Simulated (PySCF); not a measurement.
CH6ClFSi2, SMILES F[SiH2]C[SiH2]Cl. Heavy atoms are numbered as in [SiH2:1]([F:2])[CH2:3][SiH2:4][Cl:5]. Hydrogens are named by the atom that carries them.

Coordinates come from a PBE0-D3(BJ)/def2-SVP optimisation. This is a generated structure with no PubChem entry under its InChIKey; it may be hypothetical. The values are those of a single conformer.

Computed with PBE/def2-TZVP (PySCF).

Atomic charges (e), one atom of each kind:

```json
[
 {"atom": "Si1 (SiH2)", "IAO": "1.06", "Löwdin": "0.15", "meta-Löwdin": "0.90"},
 {"atom": "F2", "IAO": "-0.52", "Löwdin": "0.00", "meta-Löwdin": "-0.49"},
 {"atom": "C3 (CH2)", "IAO": "-0.88", "Löwdin": "-0.52", "meta-Löwdin": "-0.72"},
 {"atom": "Si4 (SiH2)", "IAO": "0.79", "Löwdin": "-0.05", "meta-Löwdin": "0.66"},
 {"atom": "Cl5", "IAO": "-0.31", "Löwdin": "0.22", "meta-Löwdin": "-0.29"},
 {"atom": "H on Si1", "IAO": "-0.13", "Löwdin": "-0.03", "meta-Löwdin": "-0.10"},
 {"atom": "H on C3", "IAO": "0.18", "Löwdin": "0.17", "meta-Löwdin": "0.16"},
 {"atom": "H on Si4", "IAO": "-0.11", "Löwdin": "-0.03", "meta-Löwdin": "-0.08"}
]
```

Give the Mayer and Wiberg (Löwdin basis) orders of the bonds. (The exact figures need the calculation; the answer reports its results.)


```csv
bond,Mayer,Wiberg
Si1–F2,1.11,1.72
Si1–C3,0.98,1.19
C3–Si4,1.01,1.23
Si4–Cl5,1.14,1.79
```
